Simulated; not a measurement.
Question: No45+, 57 electrons, occupied as [Kr] 4d10 4f11 (the NIST ground configuration). Method: Dirac Kohn-Sham, BLYP, spin-unpolarised, spherical densities, finite nucleus; open shells fill j = l - 1/2 first; Fermi nuclear charge, rms radius 5.9 fm (estimated from 0.836 A^(1/3) + 0.57 fm); computed with a radial shooting solver on a logarithmic mesh with Libxc functionals.

Spin-orbit splittings of the eigenvalues, e(l+1/2) - e(l-1/2), with zeta = 2 splitting/(2l+1) and mean radii in bohr:

shell  occ.  splitting (eV)  zeta (eV)  <r> j=l-1/2  <r> j=l+1/2
2p        6            6494       4329      0.03802      0.04971
3p        6            1547       1031       0.1165       0.1371
3d       10           293.5      117.4       0.1174       0.1233
4p        6           449.6      299.7       0.2602       0.2957
4d       10               ?          ?       0.2861       0.2957
4f       11           24.39      6.969       0.2718       0.2761

Estimate the 4d splitting.

Answer: 81.88 eV (zeta = 32.75 eV).

Time and hardware: the calculation behind this took 0.12 s of wall time on one thread (processor not recorded).
